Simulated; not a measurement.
Species: Ts I. Configuration: [Rn] 5f13.5 6d10 7s2 7p5.5 (fractional occupations, a model configuration). All-electron calculation, scalar-relativistic Kohn-Sham, PBE, spin-polarised, spherical densities, finite nucleus; open shells are filled with parallel spins first (spin-orbit coupling, left out, can overturn this in heavy ions); Fermi nuclear charge, rms radius 6.13 fm (estimated from 0.836 A^(1/3) + 0.57 fm). Program: a radial shooting solver on a logarithmic mesh with Libxc functionals.

X-ray form factor f0, the Fourier transform of the density (f0(0) = 117):

| sin(theta)/lambda (1/angstrom) | f0 (electrons) |
|---|---|
| 0.05 | 115.270 |
| 0.1 | 110.867 |
| 0.15 | 105.295 |
| 0.2 | 99.605 |
| 0.25 | 94.201 |
| 0.3 | 89.155 |
| 0.4 | 80.070 |
| 0.5 | 72.245 |
| 0.6 | 65.581 |
| 0.8 | 55.039 |
| 1 | 47.129 |
| 1.25 | 39.773 |
| 1.5 | 34.381 |
| 2 | 26.609 |

Timing: the run behind this took 0.39 s on one thread (processor not recorded).
